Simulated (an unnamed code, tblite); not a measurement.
Cost and result up the ladder for trans-MnH(PMe3)(CO)4 (C₇H₁₀MnO₄P) (23 atoms). Total charge 0; singlet. Geometry: PBE-D4/def2-SVP.

```xyz
23

Mn    0.114   -0.967    1.278
H     0.274   -1.871    2.544
P    -0.071    0.380   -0.536
C    -0.395    2.154   -0.147
C     1.444    0.473   -1.584
C    -1.382    0.008   -1.779
H    -0.445    2.773   -1.065
H     0.412    2.535    0.509
H    -1.353    2.234    0.404
H     2.295    0.814   -0.961
H     1.681   -0.540   -1.966
H     1.312    1.168   -2.438
H    -1.230   -1.011   -2.184
H    -2.375    0.036   -1.289
H    -1.362    0.742   -2.609
C    -1.271   -1.976    0.660
O    -2.157   -2.604    0.245
C     1.485    0.108    1.797
O     2.358    0.818    2.096
C     1.286   -2.238    0.737
O     2.031   -3.092    0.474
C    -0.985   -0.188    2.488
O    -1.668    0.244    3.325
```

The unnamed code on 6 threads of Intel Xeon on a shared host; xTB runs through tblite. Times are rough, summed over both states, and most runs start from the orbitals of an earlier one. No level here is sound enough to serve as a yardstick. The other state is a triplet at its own geometry.

The xTB rows come from tblite. The name describes the singlet; other states may take another shape.

Run but left out: HF/STO-3G (singlet: restricted singlet, unstable in another Hartree–Fock run and untested here); HF/def2-SVP, MP2/def2-SVP (singlet: restricted singlet, unstable towards broken spin symmetry).

xTB has no spin-polarisation term.

| level | functions | wall time | triplet − singlet (eV) | remarks |
| --- | --- | --- | --- | --- |
| GFN2-xTB | 72 | – | 2.58 | – |
| GFN1-xTB | 82 | – | 2.14 | – |
| PBE-D4/def2-SVP | 253 | 12 s | 2.62 | restricted SCF unstable in HF (singlet) |
| PBE0-D4/def2-SVP | 253 | 23 s | 2.32 | restricted SCF unstable in HF (singlet) |
